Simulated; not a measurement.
Values are calculated unless marked as measured or tabulated.
The copper ion Cu3+, 26 electrons, occupied as [Ar] 3d8.

Level of theory: scalar-relativistic Kohn-Sham, PBE, spin-polarised, spherical densities, point nucleus; open shells are filled with parallel spins first (a radial shooting solver on a logarithmic mesh with Libxc functionals).

Energy parts (eV):
total: -44963.396
kinetic: 45635.735
electron-nucleus: -107080.187
Hartree: 18283.866
exchange-correlation: -1802.810

Orbitals (lengths in bohr, moments of r in powers of bohr):
| orbital | occ. | eigenvalue (eV) | <1/r> |
|---|---|---|---|
| 1s down | 1 | -8897.700 | 29.16 |
| 1s up | 1 | -8897.697 | 29.16 |
| 2s up | 1 | -1110.248 | 6.325 |
| 2s down | 1 | -1108.966 | 6.330 |
| 2p up | 3 | -964.5251 | 6.207 |
| 2p down | 3 | -963.5633 | 6.211 |
| 3s up | 1 | -161.7996 | 2.016 |
| 3s down | 1 | -159.3231 | 2.011 |
| 3p up | 3 | -118.8966 | 1.871 |
| 3p down | 3 | -116.4651 | 1.865 |
| 3d up | 5 | -49.9580 | 1.535 |
| 3d down | 3 | -47.6434 | 1.519 |

The highest occupied level is 3d down at -47.643 eV. For comparison, the ionisation energy in NIST's Atomic Spectra Database is 57.38 eV (semi-empirical). In exact Kohn-Sham theory the highest level is minus the ionisation energy, but local and semilocal functionals leave it too shallow, through self-interaction and a potential that decays too fast; potentials with the right tail come closer. The density falls to 0.001 e/bohr^3 at r = 2.65 bohr.

Run time: the run behind this took 0.13 s (wall time) on one thread (processor not recorded).
